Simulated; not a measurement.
Results of a calculation; reference values are marked as such.
Question: Valence configurations of neutral uranium (all share [Rn]). Level of theory: Dirac Kohn-Sham, PBE, spin-unpolarised, spherical densities, finite nucleus; open shells fill j = l - 1/2 first; Fermi nuclear charge, rms radius 5.8571 fm (a radial shooting solver on a logarithmic mesh with Libxc functionals). Order these by energy: 5f3 6d1 7p2; 5f4 6d1 7s1; 5f3 6d1 7s1 7p1; 5f3 6d1 7s2; 5f2 6d2 7s2; 5f3 6d2 7s1; 5f3.5 6d1 7s0.5 7p1; 5f2.5 6d1 7s1.5 7p1; 5f3 6d0.5 7s1 7p1.5; 5f3 7s2 7p1.

Answer: From the lowest, in eV above it: 5f3 6d1 7s2 0.000; 5f3 7s2 7p1 1.313; 5f3 6d2 7s1 1.732; 5f2 6d2 7s2 1.915; 5f4 6d1 7s1 2.114; 5f3 6d1 7s1 7p1 2.665; 5f2.5 6d1 7s1.5 7p1 2.872; 5f3.5 6d1 7s0.5 7p1 3.225; 5f3 6d0.5 7s1 7p1.5 3.376; 5f3 6d1 7p2 5.430. NIST lists [Rn] 5f3 6d1 7s2 as the ground configuration; this level of theory agrees among the configurations tried. The energies are those of spherical spin-averaged densities, not of single terms.

Cost: 10 timed runs behind this took 0.27 to 0.41 s of wall time each (median 0.28 s), on one thread (processor not recorded).
